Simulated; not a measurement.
Reactions of `C[Se][InH2]`.

Calculated with an electronic-structure code (gas phase, PBE0-D4/def2-TZVP geometries, no zero-point term in ΔE). CCSD(T)/CBS is the MP2 limit (def2-TZVPP, def2-QZVPP) plus CCSD(T) − MP2 in def2-TZVPP, frozen cores. This one scheme is used for every species. DFT in def2-TZVPP. def2 core potentials past Kr. For Br, Ga, Ge, In, Se outer-core shells are correlated without core-valence functions, which leaves a few kJ/mol of doubt a bond. Scalar relativity is left out up to krypton. One conformer a species, not always the lowest.

| reaction | B2PLYP (eV) | CCSD/CBS(def2) (eV) | CCSD(T)/CBS(def2) (eV) |
| --- | --- | --- | --- |
| `C[Se][InH2]` + `C=N` → `C=[N][InH2]` + `C[SeH]` | 1.23 | 1.28 | 1.27 |
| `C[Se][InH2]` + `CC=N` → `C[Se]CC=N` + `[InH3]` | 1.65 | 1.66 | 1.64 |
| `C[Se][InH2]` + `O=CC[SiH](O)Cl` → `C[Se][InH][Cl]` + `O=CC[SiH2]O` | -0.25 | -0.26 | -0.26 |
| `C[Se][InH2]` + `[SiH3]N[SiH3]` → `[SiH3][N]([SiH3])[InH2]` + `C[SeH]` | 0.80 | 0.75 | 0.71 |
| `C[Se][InH2]` + `O[Si](O)([SiH3])Br` → `CO[Si](O)([SiH3])Br` + `[SeH][InH2]` | 0.40 | 0.41 | 0.43 |
| `C[Se][InH2]` + `CO[SiH3]` → `CO[SiH2][Se]C` + `[InH3]` | 0.55 | 0.54 | 0.53 |
| `C[Se][InH2]` + `C[O][GeH3]` → `C[Se][GeH3]` + `C[O][InH2]` | 0.46 | 0.46 | 0.45 |
| `C[Se][InH2]` + `[F][GaH][SiH3]` → `[SiH3][InH2]` + `C[Se][GaH][F]` | -0.01 | 0.00 | 0.01 |
| `C[Se][InH2]` + `CS[Si]S` → `CS[Si]SC` + `[SeH][InH2]` | 0.26 | 0.26 | 0.24 |
| `C[Se][InH2]` + `CCC` → `C[CH](C)[InH2]` + `C[SeH]` | 1.67 | 1.64 | 1.62 |

Largest T1 diagnostic: 0.017, for `C[O][InH2]`.

Wall-clock times of runs on species here (4 to 13 atoms): PBE0-D4/def2-TZVPP single point (27 runs), 0.8 to 14 s each on 2 to 4 threads, plus one NVIDIA H100 GPU for 2 of the runs; PBE0-D4/def2-TZVP vibrational analysis (20 runs), 11 s to 10 min each on 2 to 4 threads. They ran on various AMD EPYC, Arm Neoverse and Intel Xeon processors (where recorded). Some hosts and some GPUs were shared, so the times are rough. The program was a development build.
